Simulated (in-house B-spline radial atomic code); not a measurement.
Orbital energies and mean radii along the 79-electron series, configuration [Xe] 4f14 5d10 5f1. The effective charge is n√(-2ε), a non-relativistic measure. Computed with a radial B-spline atomic code at the basis-set limit: Dirac-Hartree-Fock, average of the configuration, finite nuclei.

For ions that NIST doesn't list, the configuration is carried over from the isoelectronic series.

```csv
ion,Z,energy of 4f7/2 (Eh),mean radius of 4f7/2 (bohr),energy of 5d5/2 (Eh),mean radius of 5d5/2 (bohr),effective charge of 4f7/2
Lr24+,103,-46.911,0.28945,-26.261,0.6533,38.745
Rf25+,104,-49.541,0.2847,-27.898,0.63979,39.816
Db26+,105,-52.233,0.28011,-29.578,0.62687,40.884
Sg27+,106,-54.988,0.27567,-31.299,0.6145,41.948
Bh28+,107,-57.804,0.27139,-33.063,0.60264,43.008
Hs29+,108,-60.681,0.26724,-34.868,0.59127,44.066
Mt30+,109,-63.621,0.26322,-36.715,0.58034,45.12
Ds31+,110,-66.621,0.25933,-38.604,0.56984,46.172
Rg32+,111,-69.682,0.25556,-40.534,0.55973,47.221
Cn33+,112,-72.805,0.2519,-42.506,0.54999,48.267
Fl35+,114,-79.231,0.2449,-46.575,0.53156,50.353
Mc36+,115,-82.535,0.24155,-48.671,0.52282,51.392
Lv37+,116,-85.898,0.2383,-50.809,0.51437,52.429
Ts38+,117,-89.322,0.23514,-52.988,0.50621,53.463
Og39+,118,-92.806,0.23207,-55.208,0.49831,54.496
```

Question: How does the screening of 4f7/2 change?

Answer: Z less the effective charge goes from 64.26 at Z = 103 to 63.50 at Z = 118.

Run times: 15 timed runs behind this needed 0.8 to 2.1 s of wall time each (median 1.4 s), on one thread (processor not recorded).
